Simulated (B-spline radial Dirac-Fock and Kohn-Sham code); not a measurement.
Method: Dirac-Fock ΔSCF + Breit + QED. Computed with an atomic code on a B-spline grid. Free atoms and ions in their tabulated ground configurations, energies from the vacuum level.

Q: Order these levels by binding energy, lowest first.
A. Pa⁵⁺ 2s
B. Am 2s
C. Ir³⁺ 2p1/2
D. Re²⁺ 2s
E. Rn³⁺ 2s
F. Rn²⁺ 2p3/2

A: D (12562.8 eV), C (12869.9 eV), F (14639.2 eV), E (18095.2 eV), A (21178.8 eV), B (23816.3 eV).

Q: Order these levels by binding energy, lowest first.
A. Nb⁶⁺ 3s
B. Cm⁵⁺ 5s
C. Bk⁶⁺ 4f5/2
D. No⁵⁺ 5p3/2
E. Os⁷⁺ 4d5/2
F. Pm⁷⁺ 4p3/2

A: F (359.4 eV), D (375.6 eV), E (394.7 eV), B (461.7 eV), A (568.7 eV), C (609.6 eV).
